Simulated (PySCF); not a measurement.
Family: icosahedral heteroboranes. Isolated molecules, 0 K electronic values unless said otherwise. Each species was relaxed from one start; no search for lower structures was made at this level. In the def2 sets, heavy atoms carry core potentials. All members: neutral, multiplicity 1. Level: B3LYP-D3(BJ)/def2-SVPD // PBE0-D3(BJ)/def2-SVP (PySCF). B3LYP has the VWN-RPA correlation part, as in Gaussian. Delta-SCF ions had no search for a lower state.  The removal energy is E(N − 1 electrons) − E(N electrons) at the parent's geometry; ε(HOMO) is measured against the vacuum level.

```csv
species,−ε(HOMO) (eV),vertical ionisation energy (Delta-SCF) (eV)
ortho-As2B10H10,8.36,10.10
ortho-P2B10H10,8.43,10.20
para-Si2B10H12,8.47,10.17
TeB11H11,8.67,withheld
SeB11H11,8.88,10.61
```

Question: Fit vertical ionisation energy (Delta-SCF) = a + b·x to the 4 complete rows by least squares, with x = −ε(HOMO) in eV. Give a, b and the rms residual, and predict the withheld value.

Answer: Means of the 4 rows: x̄ = 8.535, ȳ = 10.27 eV. Σ(x − x̄)² = 0.1649 and Σ(x − x̄)(y − ȳ) = 0.1609, so b = 0.976 and a = ȳ − b·x̄ = 1.940 eV. The rms residual is 0.025 eV. At x = 8.67 the line gives 10.40 eV. The run for TeB11H11 gave 10.36 eV, so the line is off by 0.04 eV, within twice the rms residual.

Codes: PySCF.
